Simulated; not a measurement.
Reactions of CH8FGeNSi (`C[N]([GeH3])[SiH2]F`).

Isolated molecules relaxed with PBE0-D4/def2-TZVP; ΔE leaves out vibrations. CCSD(T)/CBS is the MP2 limit (def2-TZVPP, def2-QZVPP) plus CCSD(T) − MP2 in def2-TZVPP, frozen cores. This one scheme is used for every species. Functionals use def2-TZVPP. B3LYP here is the variant with VWN-RPA as its local correlation; programs differ in this. For Ge outer-core shells are correlated without core-valence functions, which leaves a few kJ/mol of doubt a bond. Scalar relativity is left out up to krypton. One conformer a species, not always the lowest.

| reaction | PBE0-D4 (kJ/mol) | B3LYP-D4 (kJ/mol) | ωB97X-V (kJ/mol) | CCSD(T)/CBS(def2) (kJ/mol) |
| --- | --- | --- | --- | --- |
| `C[N]([GeH3])[SiH2]F` + `OC(O)F` → `OC(F)O[SiH2]F` + `C[NH][GeH3]` | -23 | -28 | -28 | -24 |
| `C[N]([GeH3])[SiH2]F` + `CO[SiH3]` → `C[O][GeH3]` + `CN([SiH3])[SiH2]F` | 20 | 21 | 21 | 24 |
| `C[N]([GeH3])[SiH2]F` + CH₃NH₂ → `CN[SiH2]F` + `C[NH][GeH3]` | 8 | 8 | 8 | 11 |
| `C[N]([GeH3])[SiH2]F` + `N[SiH](O)F` → `O[SiH](F)[NH][GeH3]` + `CN[SiH2]F` | -2 | -2 | -2 | 1 |
| `C[N]([GeH3])[SiH2]F` → `C[NH][GeH3]` + `F[SiH]` | 292 | 279 | 294 | 289 |
| `C[N]([GeH3])[SiH2]F` + `OCN[SiH2]F` → `OC[NH][GeH3]` + `CN([SiH2]F)[SiH2]F` | 12 | 12 | 11 | 11 |
| `C[N]([GeH3])[SiH2]F` + H₂ → `C[N]([SiH3])[GeH3]` + H–F | 130 | 140 | 139 | 138 |
| `C[N]([GeH3])[SiH2]F` + `[SiH3]N[SiH3]` → `F[SiH2]N([SiH3])[SiH3]` + `C[NH][GeH3]` | 3 | 5 | 5 | 4 |
| `C[N]([GeH3])[SiH2]F` + `C1=CN1` → `[GeH3][N]1C=C1` + `CN[SiH2]F` | 21 | 19 | 23 | 24 |
| `C[N]([GeH3])[SiH2]F` + `NC=O` → `O=C[NH][GeH3]` + `CN[SiH2]F` | -7 | -7 | -9 | -8 |

Largest T1 diagnostic: 0.016, for `NC=O`.

Wall times of runs on species here (2 to 13 atoms): PBE0-D4/def2-TZVPP single point (24 runs), 0.05 to 20 s each on 2 to 4 threads, plus one NVIDIA H100 GPU for 2 of the runs; PBE0-D4/def2-TZVP vibrational analysis (20 runs), 0.15 s to 9.5 min each on 2 to 4 threads, plus one NVIDIA H100 GPU for 2 of the runs. They ran on various AMD EPYC, Arm Neoverse and Intel Xeon processors (where recorded). Some hosts and some GPUs were shared, and the program was a development build.
